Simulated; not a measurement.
Program: an electronic-structure code. Geometries: PBE0-D4/def2-TZVP. ΔE: electronic, gas phase. CBS: MP2 limit from def2 TZ/QZ plus the TZ coupled-cluster correction, frozen cores. Functionals use def2-TZVPP. One conformer a species, not always the lowest. Close contacts that the SMILES don't draw, and that count in the energies: S···Al 2.50 Å in `[AlH2][CH](S)O[SiH3]`.

`[AlH2][CH]1O[SiH2]1` + `NC(S)O[SiH3]` → `[AlH2][CH](S)O[SiH3]` + `NC1O[SiH2]1`  (redistribution)

```
        level  ΔE (kcal/mol)
      ωB97X-V           -0.1
       B2PLYP           -0.6
HF/def2-QZVPP            3.7
 HF/CBS(def2)            3.7
```

(1) What does CCSD(T)/CBS give? (Best estimate.)

Largest T1 diagnostic among the species: 0.014.

Results:

(1) The calculation gave: 0.0 kcal/mol. The listed levels differ from it by -0.1, -0.6, 3.7, 3.7 kcal/mol.

From PBE to PBE0 (25 % exact exchange), in def2-TZVPP and without D4, ΔE moves by +1.8 kcal/mol. In def2-TZVPP, CCSD(T) changes the Hartree–Fock value by −3.4 kcal/mol (the triples alone add −0.9 kcal/mol) and MP2 changes it by −3.7 kcal/mol.

CCSD(T)/CBS has its own doubt, a few kJ/mol and more with outer-core shells, so smaller differences from it don't rank the levels.

Wall-clock times of runs on species here (9 to 12 atoms): PBE0-D4/def2-TZVPP single point (4 runs), 1.4 to 6.5 s each; PBE0-D4/def2-TZVP vibrational analysis (3 runs), 74 s to 2.5 min each. They ran on 2 to 4 threads of various AMD EPYC and Arm Neoverse processors. The hosts were shared, so the times are rough. The program was a development build.
